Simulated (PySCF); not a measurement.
Isomers of C5H3FO, mass 98.017 u with the commonest isotopes. The calculation used CAM-B3LYP/def2-SVPD in PySCF (dipole) on a GFN2-xTB geometry, gas phase. One conformer each, none proved a minimum here; rigid rotors.

**Question.** Order these by rotational constant A, smallest first.
A. `[CH:1]#[C:2][C:3](=[C:4]=[O:5])[CH2:6][F:7]` with C2–C3–C6–F7 94°
B. `C=C(F)C#CC=O`
C. `[CH:1]#[C:2][C:3](=[O:4])[C:5](=[CH2:6])[F:7]` with C2–C3–C5–C6 180°
D. `[CH2:1]=[CH:2][c:3]1[c:4]([F:5])[c:6]1=[O:7]` with C1–C2–C3–C4 180°
E. `[CH:1]#[C:2][C@H:3]([F:4])[CH:5]=[C:6]=[O:7]` with C2–C3–C5–C6 -134°

**Answer.** A (2632 MHz), D (3850 MHz), C (4362 MHz), E (5515 MHz), B (9092 MHz).

**Question.** Order these by out-of-plane moment Σ m c² = (Ia + Ib − Ic)/2, largest first.
A. `[CH:1]#[C:2][C:3](=[C:4]=[O:5])[CH2:6][F:7]` with C2–C3–C6–F7 94°
B. `[CH2:1]=[CH:2][c:3]1[c:4]([F:5])[c:6]1=[O:7]` with C1–C2–C3–C4 180°
C. `[CH:1]#[C:2][C@H:3]([F:4])[CH:5]=[C:6]=[O:7]` with C2–C3–C5–C6 -134°

**Answer.** A (13.40 u·Å²), C (10.89 u·Å²), B (0.00 u·Å²).

**Question.** Order these by rotational constant B, largest first.
A. `[CH2:1]=[CH:2][c:3]1[c:4]([F:5])[c:6]1=[O:7]` with C1–C2–C3–C4 180°
B. `C(F)(=C)C#CC=O`
C. `[CH:1]#[C:2][C:3](=[O:4])[C:5](=[CH2:6])[F:7]` with C2–C3–C5–C6 180°
D. `[CH:1]#[C:2][C:3](=[C:4]=[O:5])[CH2:6][F:7]` with C2–C3–C6–F7 94°
E. `[CH:1]#[C:2][C@H:3]([F:4])[CH:5]=[C:6]=[O:7]` with C2–C3–C5–C6 -134°

**Answer.** D (2583 MHz), C (2403 MHz), A (2072 MHz), E (1491 MHz), B (1098 MHz).

```csv
SMILES,point group,Ia (u·Å²),Ib (u·Å²),Ic (u·Å²),κ,μa (D),μb (D),μc (D)
C=Cc1c(F)c1=O,Cs,131.28,243.88,375.15,-0.42,2.97,3.22,0.00
C#CC(=O)C(=C)F,Cs,115.86,210.31,326.18,-0.39,0.08,1.62,0.00
C#CC(=C=O)CF,C1,191.99,195.66,360.85,0.92,0.62,0.44,1.59
C#C[C@H](F)C=C=O,C1,91.64,338.97,408.84,-0.88,0.75,1.62,0.17
C=C(F)C#CC=O,Cs,55.58,460.16,515.74,-0.97,2.22,0.02,0.02
```

Time and hardware: 5 timed runs behind this (TDDFT CAM-B3LYP/def2-SVPD; inputs of 10 atoms) needed 24 to 40 s of wall time each (median 34 s), on one thread of various Arm Neoverse and Intel Xeon processors. The hosts were shared with other jobs.
